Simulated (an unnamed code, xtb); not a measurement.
GFN2-xTB against PBE0-D3(BJ) for GaF2(OH), multiplicity 1. Each level is taken at its own relaxed geometries (xtb for GFN2-xTB; the unnamed code for the rest; where no basis is named, def2-TZVP; correlated levels with the program's default frozen cores; DFT functionals carry a dispersion term only where D3 is named).

The structure compared is the lowest at PBE0-D3(BJ) among those that both levels reach and that pass the checks made (modes over 15 cm⁻¹, clear bonding, no singlet with degenerate open orbitals and, where defined, T1 under 0.022 for singlets or 0.03 for open shells and <S²> within 0.1 of the pure value). Its geometry at PBE0-D3(BJ):

```xyz
5

Ga     0.3157     0.0000    -0.3227
O     -0.3305     0.0000     1.3116
H     -1.2913     0.0000     1.3338
F     -0.7155     0.0000    -1.7217
F      2.0217     0.0000    -0.6010
```
Charge 0, spin multiplicity 1.

| quantity | GFN2-xTB | PBE0-D3(BJ) | MP2 | GFN2-xTB − PBE0-D3(BJ) |
|---|---|---|---|---|
| Cs saddle (mode on H atoms) above the Cs minimum (kcal/mol) | 2.1 | 3.6 | - | -1.5 |
| mean F–Ga bond (Å) | 1.734 | 1.733 | 1.735 | +0.001 |
| mean O–Ga bond (Å) | 1.728 | 1.757 | 1.760 | -0.030 |
| mean O–H bond (Å) | 0.961 | 0.961 | 0.966 | 0.000 |
| highest mode (cm⁻¹) | 3540 | 3889 | 3836 | -349 |
| harmonic zero-point energy (kcal/mol) | 9.21 | 11.20 | 11.14 | -1.99 |

A dash: that level gave no like point that passes the checks.

Energy differences are electronic, without zero-point terms. The ab initio and DFT runs are restricted. MP2 started from a stationary point reached with PBE0-D3(BJ)/def2-TZVP. Only some starts were tried; other isomers or loose complexes may lie lower. Modes are matched by rank, not by symmetry. 

PBE0-D3(BJ) is itself an approximate functional, so these are differences between two approximations. Differences are taken before rounding.
Bonds are judged by distance (1.2 times the sum of covalent radii, 1.32 for bridging hydrogen, 1.5 where pieces are held stiffly; atoms across a flat four-ring of two O, N, S or halogen bridges, and doubly bridged s-block atoms, are not joined).
